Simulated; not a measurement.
Reaction (redistribution): `OC[SiH2][TeH]` + `C#C[SeH]` → `OC[SiH2][SeH]` + `C#C[TeH]`

Isolated molecules relaxed with PBE0-D4/def2-TZVP; ΔE leaves out vibrations. CCSD(T)/CBS is the MP2 limit (def2-TZVPP, def2-QZVPP) plus CCSD(T) − MP2 in def2-TZVPP, frozen cores. DFT in def2-TZVPP. B3LYP here is the variant with VWN-RPA as its local correlation; programs differ in this. def2 core potentials past Kr. For Se, Te outer-core shells are correlated without core-valence functions, which leaves a few kJ/mol of doubt a bond. Scalar relativity is left out up to krypton. Each species was taken in one conformer, which may not be the lowest.

| species | B3LYP energy (Eh) |
| --- | --- |
| `OC[SiH2][TeH]` | -674.63320 |
| `C#C[SeH]` | -2478.95108 |
| `OC[SiH2][SeH]` | -2808.11895 |
| `C#C[TeH]` | -345.47179 |

(1) Work out ΔE.

Largest T1 diagnostic among the species: 0.012.

## Answers

(1) ΔE = (-2808.11895) + (-345.47179) − (-674.63320) − (-2478.95108) = -0.00646 Eh = -0.18 eV. CCSD(T)/CBS gives -0.23 eV.

In def2-TZVPP, CCSD(T) changes the Hartree–Fock value by +0.04 eV (the triples alone add +0.01 eV) and MP2 changes it by +0.06 eV.

Wall times of runs on species here (5 to 10 atoms): PBE0-D4/def2-TZVPP single point (4 runs), 1.5 to 3.3 s each; CCSD(T)/def2-TZVPP single point (4 runs), 15 s to 3.1 min each. They ran on 2 to 4 threads of AMD EPYC 7B13 or Arm Neoverse V1. The hosts were shared, so the times are rough. The program was a development build.
